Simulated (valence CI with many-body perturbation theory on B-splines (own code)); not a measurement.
**Cn XLII: key properties**

Level of theory: valence CI with perturbative core correlation (CI+MBPT): three valence electrons over a frozen Dirac-Fock core [Xe] 4f14, a basis of 9 s, 9 p, 10 d, 8 f, 5 g, 3 h, 1 i functions for each j, with the one-electron correlation potential Σ1, the two-electron term Σ2, the three-electron term Σ3, Breit, model QED; selected CI, second order for the rest (own B-spline code, finite nucleus).

The last digits are not significant, and no measured levels were compared; by estimate large intervals hold to a few tenths of a per cent, small ones and those within an open d or f shell to about a per cent. The list stops below the first excitations out of the core. Only levels of the ground parity were solved; by the run's estimate the other parity begins above the list, which can be wrong where configurations are misplaced. The start configuration was taken from a lighter ion of the sequence.

Levels are named by their leading jj configuration (3d3/2^4 stands for four electrons in 3d with j = 3/2), which in mixed levels can hold well under half, so a name can repeat and another be missing.

Rates and lifetimes use the calculated energies. Strong lines usually hold to 10 to 20 %, long lifetimes can be off by a factor of two.

(1) What is the ground level?

(2) How well does LS coupling describe the low levels?

(3) What is the ionisation energy?

(4) Name the longest-lived excited levels whose lifetime is computed, and their main decay.

Answers

(1) (5d3/2^3) J=3/2, composition 42 % 5d3 2D + 40 % 5d3 4F + 12 % 5d3 2P, g = 0.756.

(2) Among the lowest 19 levels the leading LS term, summed over configurations, holds 57 % on average. For single configurations the figures are 57 % in LS and 99 % in jj coupling. Terms mix most in the J = 3/2 level at 39.51 eV, where the leading one holds 38 %.

(3) 1536 eV.

(4) (5d3/2^2 5d5/2) J=9/2 at 41.33 eV lives 9210 s, mostly by E2 to (5d3/2^2 5d5/2) J=5/2.

The run behind this took 2 min on one thread of AMD EPYC 7R43 (Zen 3). The host was shared with other jobs, which can slow a run.
